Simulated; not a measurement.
Reactions of C$_{9}$H$_{16}$ (`C#CCCCCCCC`).

Calculated with an electronic-structure code (gas phase, PBE0-D4/def2-TZVP geometries, no zero-point term in ΔE). CCSD(T)/CBS is the MP2 limit (def2-TZVPP, def2-QZVPP) plus CCSD(T) − MP2 in def2-TZVPP, frozen cores. This one scheme is used for every species. DFT in def2-TZVPP. B3LYP here is the variant with VWN-RPA as its local correlation; programs differ in this. One conformer a species, not always the lowest.

| reaction | CCSD(T)/CBS(def2) (eV) |
| --- | --- |
| `C#CCCCCCCC` + silanol → `C#C[SiH2]O` + `CCCCCCC` | -0.66 |
| `C#CCCCCCCC` + CH₄ → `CCCCCCC` + `C#CC` | ? |
| `C#CCCCCCCC` + H–F → `C#CCCF` + `CCCCC` | 0.53 |
| `C#CCCCCCCC` + `NCF` → `CCC(N)F` + `C#CCCCCC` | -0.22 |

Question: Fill in the missing values. (Best estimate.)

Answer: The calculation gave: `C#CCCCCCCC` + CH₄ → `CCCCCCC` + `C#CC`: +0.08 eV.

Largest T1 diagnostic: 0.012, for `C#C[SiH2]O`.

Wall times of runs on species here: CCSD(T)/def2-TZVPP single point (12 runs), 0.25 s to 4.1 min each. They ran on 2 to 4 threads of various AMD EPYC and Arm Neoverse processors (where recorded), plus one NVIDIA H100 GPU for 4 of the runs. Some shared hosts and GPUs; development build.
